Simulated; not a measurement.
`OCC[SiH2]Cl` + `C=CN[SiH3]` → `C=CN([SiH3])[SiH2]Cl` + `CCO`  (ligand exchange at the Si–C bond)

Calculated with an electronic-structure code (gas phase, PBE0-D4/def2-TZVP geometries, no zero-point term in ΔE). CCSD(T)/CBS adds triple-zeta CCSD(T) − MP2 to the extrapolated MP2 energy (def2 sets, frozen cores). This one scheme is used for every species. Functionals use def2-TZVPP. B3LYP here is the variant with VWN-RPA as its local correlation; programs differ in this. One conformer a species, not always the lowest.

`OCC[SiH2]Cl`:

Cartesian coordinates in Å:
```
O 0.905 1.869 -1.247
C 0.211 1.164 -0.240
C 0.349 -0.345 -0.368
Si -0.446 -1.321 1.008
Cl -2.480 -0.973 1.022
H 0.508 1.653 -2.095
H -0.850 1.444 -0.225
H 0.646 1.502 0.704
H 1.412 -0.614 -0.391
H -0.086 -0.689 -1.314
H 0.076 -0.913 2.335
H -0.245 -2.777 0.810
```

`C=CN[SiH3]`:

Z-matrix (Å, degrees):
```
Si
N 1 1.728
H 1 1.490 2 113.8
H 1 1.484 2 106.8 3 -119.9
H 1 1.485 2 108.6 3 120.0
C 2 1.382 1 125.6 3 -76.4
H 2 1.009 1 119.2 3 93.7
C 6 1.332 2 126.7 1 170.7
H 6 1.088 2 113.8 1 -10.2
H 8 1.085 6 122.0 2 -1.1
H 8 1.080 6 120.2 2 178.5
```

`C=CN([SiH3])[SiH2]Cl`:

Z-matrix (Å, degrees):
```
Si
N 1 1.752
H 1 1.485 2 105.3
H 1 1.483 2 111.6 3 118.8
H 1 1.483 2 111.6 3 -118.8
C 2 1.400 1 119.6 3 0.1
Si 2 1.733 1 123.5 3 -180.0
C 6 1.333 2 126.6 1 179.8
H 6 1.087 2 114.3 1 -0.2
Cl 7 2.054 2 106.6 1 0.1
H 7 1.480 2 111.6 1 117.9
H 7 1.480 2 111.6 1 -117.7
H 8 1.085 6 123.7 2 -0.0
H 8 1.081 6 119.6 2 180.0
```

`CCO`:

```xyz
9

C     0.181    0.838   -0.315
C     0.010   -0.394    0.547
O    -0.889   -1.332   -0.008
H     0.843    1.561    0.169
H    -0.783    1.318   -0.496
H     0.623    0.582   -1.283
H    -0.414   -0.122    1.516
H     0.987   -0.859    0.742
H    -0.558   -1.591   -0.872
```

```json
{"level": "r2SCAN-D4", "ΔE (kJ/mol)": "-50.6"}
{"level": "B3LYP-D4", "ΔE (kJ/mol)": "-54.4"}
{"level": "PBE", "ΔE (kJ/mol)": "-39.7"}
{"level": "B3LYP", "ΔE (kJ/mol)": "-43.1"}
{"level": "MP2/def2-TZVPP", "ΔE (kJ/mol)": "-60.9"}
{"level": "HF/def2-QZVPP", "ΔE (kJ/mol)": "-48.8"}
{"level": "MP2/def2-QZVPP", "ΔE (kJ/mol)": "-60.9"}
{"level": "HF/CBS(def2)", "ΔE (kJ/mol)": "-48.9"}
```

Problem. What does CCSD(T)/CBS give? (An estimate is asked.)

Solution. Computed: -57.0 kJ/mol. The listed levels differ from it by 6.4, 2.6, 17.3, 13.9, -3.9, 8.2, -3.9, 8.1 kJ/mol.

Largest T1 diagnostic among the species: 0.012.

The D4 term adds −11.3 kJ/mol with B3LYP and −6.0 kJ/mol with PBE0; it sums over pairs of atoms, weighted by their polarisabilities, and B3LYP, whose exchange is more repulsive, gets the larger term. In def2-TZVPP, CCSD(T) changes the Hartree–Fock value by −9.2 kJ/mol (the triples alone add −1.8 kJ/mol) and MP2 changes it by −12.7 kJ/mol. From PBE to PBE0 (25 % exact exchange), in def2-TZVPP and without D4, ΔE moves by −3.6 kJ/mol.

CCSD(T)/CBS has its own doubt, a few kJ/mol and more with outer-core shells, so smaller differences from it don't rank the levels.

Wall-clock times of runs on species here (9 to 14 atoms): PBE0-D4/def2-TZVPP single point (4 runs), 2.2 to 3.6 s each on 2 to 4 threads, plus one NVIDIA H100 GPU for one of the runs; r2SCAN-D4/def2-TZVPP single point (4 runs), 2.8 to 6 s each on 2 to 4 threads, plus one NVIDIA H100 GPU for one of the runs; MP2/def2-QZVPP single point (3 runs), 7 to 29 s each on 2 to 4 threads, plus one NVIDIA H100 GPU for one of the runs; PBE0-D4/def2-TZVP relaxation (4 runs), 6 to 26 s each on 2 to 4 threads, plus one NVIDIA H100 GPU for 2 of the runs; CCSD(T)/def2-QZVPP single point, 34 s on one NVIDIA H100 GPU, with 2 threads; PBE0-D4/def2-TZVP vibrational analysis (3 runs), 63 s to 3.6 min each on 2 to 4 threads, plus one NVIDIA H100 GPU for one of the runs. They ran on AMD EPYC 7R13 or Arm Neoverse V1 (where recorded). Some hosts and some GPUs were shared, and the program was a development build.
